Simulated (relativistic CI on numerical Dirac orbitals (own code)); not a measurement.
Method of calculation: Dirac-Coulomb-Breit CI, orbitals from a KLI potential per configuration, a model potential for QED, unscaled Slater integrals (own radial code, finite nucleus).

The strongest absorption lines from the ground level of an ion, among the configurations computed and to levels below about 29300 eV (vacuum wavelength in Å, gf): 0.5523 (0.71), 0.5608 (1.1), 0.5610 (1.2), 0.5610 (0.59), 0.5910 (0.57), 0.7256 (1.5), 0.7281 (2.1), 0.7282 (2.7).

Question: Which ion is it?
A. Pa LXXXIII
B. Cf XC
C. Cf XCII
D. Db XCVII

Answer: B. Cf XC has 9 electrons and the ground level 2s²2p⁵ ²P°3/2; the strongest line goes to 2s²2p⁴3d ²D5/2. The pattern of lines fixes the number of electrons, and along that sequence the line energies rise steadily with the charge (about as its square where n changes within one kind of shell, about linearly where n is kept but much faster in heavy ions where fine structure, which grows about as Z⁴, sets the gap, and irregularly where shells cross), which fixes Z. Configurations outside the model, such as inner-shell arrays, can give stronger lines. At this charge energies of transitions that change n are usually good to better than 1 %, and those within a shell (Δn = 0) to a few per cent.

LS names give the leading component of a level, which can be under half, so a name can repeat, a term be missing and a line seem to break the LS rules.

Run time: the calculation behind this took 0.84 s of wall time on one thread (processor not recorded).
